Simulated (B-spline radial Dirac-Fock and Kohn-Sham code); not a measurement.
Subshell cross sections of U⁵⁺, photon energy 2920 eV

System: the U⁵⁺ ion in the configuration [Rn] 5f1.

The run's input, task.json:

```json
{"items": [{
  "Z": 92,
  "q": 5,
  "cfg": [[1, 0, 2], [2, 0, 2], [2, 1, 6], [3, 0, 2], [3, 1, 6], [3, 2, 10], [4, 0, 2], [4, 1, 6], [4, 2, 10], [4, 3, 14], [5, 0, 2], [5, 1, 6], [5, 2, 10], [5, 3, 1], [6, 0, 2], [6, 1, 6]],
  "A": 238,
  "rrms": 5.8571,
  "do": ["binding", "quiet", "photo"],
  "hv": [43.0, 61.7, 68.5, 73.8, 97.5, 97.7, 124.0, 572.0, 673.0, 685.0, 1030.0, 1150.0, 2920.0, 3140.0, 3160.0, 9820.0, 10600.0, 21700.0, 25600.0, 26200.0, 42200.0, 57000.0, 60300.0, 76700.0]
}]}
```

Run with: `python xray_run.py task.json out`

Calculated with a radial B-spline solver, using independent-particle photoionisation in a Dirac-Hartree-Slater potential with a Latter tail, all multipoles, thresholds from Dirac-Fock ΔSCF. The asymmetry parameter β is from the dipole term alone. Kinetic energies are from the vacuum level. Open shells are spread statistically over j, without multiplet splitting.

```
subshell  electrons  binding (eV)  kinetic (eV)  σ (kb)     β
      4s          2        1515.8        1404.2    12.1  1.70
   4p1/2          2        1349.3        1570.7    14.2  1.50
   4p3/2          4        1118.1        1801.9    40.7  1.46
   4d3/2          4         852.0        2068.0    51.2  1.23
   4d5/2          6         809.5        2110.5       ?     ?
   4f5/2          6         457.7        2462.3    38.1  1.08
   4f7/2          8         447.0        2473.0    47.6  1.06
      5s          2         393.3        2526.7    3.64  1.75
   5p1/2          2         326.3        2593.7    3.99  1.66
   5p3/2          4         271.9        2648.1    10.1  1.60
   5d3/2          4         169.9        2750.1    9.79  1.37
   5d5/2          6         161.6        2758.4    13.6  1.41
   5f5/2       0.43         61.25        2858.8   0.288  1.11
   5f7/2       0.57         60.33        2859.7   0.357  1.09
      6s          2         108.3        2811.7   0.854  1.76
   6p1/2          2         85.25        2834.8   0.847  1.69
   6p3/2          4         74.13        2845.9    2.07  1.62
```

Q: What are σ and β for 4d5/2?

A: σ = 72.1 kb, the largest of all subshells and 22 % of the total, and β = 1.32.

Run: 12 s of CPU time on 1 thread of Neoverse-N1 (shared host), peak memory 0.46 GiB.
